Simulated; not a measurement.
Reactions of BClH₆SiSn (`B[SiH](Cl)[SnH3]`).

Computed with an electronic-structure code on PBE0-D4/def2-TZVP structures; ΔE is electronic, products minus reactants. CCSD(T)/CBS adds triple-zeta CCSD(T) − MP2 to the extrapolated MP2 energy (def2 sets, frozen cores). This one scheme is used for every species. DFT in def2-TZVPP. B3LYP here is the variant with VWN-RPA as its local correlation; programs differ in this. def2 core potentials past Kr. For Br, Ga, Ge, Sn outer-core shells are correlated without core-valence functions, which leaves a few kJ/mol of doubt a bond. Scalar relativity is left out up to krypton. One conformer a species, not always the lowest.

```
                                                                         reaction  CCSD/CBS(def2) (kJ/mol)  B2PLYP (kJ/mol)  B3LYP-D4 (kJ/mol)  ωB97M-V (kJ/mol)  CCSD(T)/CBS(def2) (kJ/mol)
         `B[SiH](Cl)[SnH3]` + `CCN[SiH2]Cl` → `BN(CC)[SiH2]Cl` + `Cl[SiH2][SnH3]`                     -157             -153               -151              -150                        -148
                         `B[SiH](Cl)[SnH3]` + `OCO` → `OC[O][SnH3]` + `B[SiH2]Cl`                       16               20                 26                31                          28
                              `B[SiH](Cl)[SnH3]` + CH₄ → `B[SiH](C)Cl` + `[SnH4]`                       29               32                 36                33                          41
                          `B[SiH](Cl)[SnH3]` + CH₃SH → `C[S][SnH3]` + `B[SiH2]Cl`                      -33              -26                -23               -19                         -21
                         `B[SiH](Cl)[SnH3]` + `CSS` → `CS[S][SnH3]` + `B[SiH2]Cl`                      -39              -31                -30               -25                         -29
              `B[SiH](Cl)[SnH3]` + `[SH][GeH3]` → `B[S][GeH3]` + `Cl[SiH2][SnH3]`                     -115             -114               -110              -108                        -107
                       `B[SiH](Cl)[SnH3]` + `N=C=O` → `BN=C=O` + `Cl[SiH2][SnH3]`                     -133             -134               -132              -124                        -120
                            `B[SiH](Cl)[SnH3]` + HBr → `[Br][SnH3]` + `B[SiH2]Cl`                      -86              -78                -72               -71                         -71
              `B[SiH](Cl)[SnH3]` + `[OH][GaH2]` → `B[O][GaH2]` + `Cl[SiH2][SnH3]`                     -155             -157               -154              -149                        -143
`B[SiH](Cl)[SnH3]` + `[OH][Al]([OH])[F]` → `B[O][Al]([OH])[F]` + `Cl[SiH2][SnH3]`                     -161             -161               -158              -152                        -148
```

Largest T1 diagnostic: 0.018, for `N=C=O`.

Wall-clock times of runs on species here (2 to 15 atoms): PBE0-D4/def2-TZVPP single point (24 runs), 0.25 to 4.6 s each on 2 to 4 threads, plus one NVIDIA H100 GPU for one of the runs; wB97M-V/def2-TZVPP single point (24 runs), 0.9 to 19 s each on 2 to 4 threads, plus one NVIDIA H100 GPU for one of the runs; CCSD(T)/def2-TZVPP single point (24 runs), 0.55 s to 2.8 min each on 2 to 4 threads, plus one NVIDIA H100 GPU for one of the runs; PBE0-D4/def2-TZVP vibrational analysis (21 runs), 1.7 s to 3 min each on 2 to 4 threads. They ran on various AMD EPYC, Arm Neoverse and Intel Xeon processors (where recorded). Some hosts and some GPUs were shared, and the program was a development build.
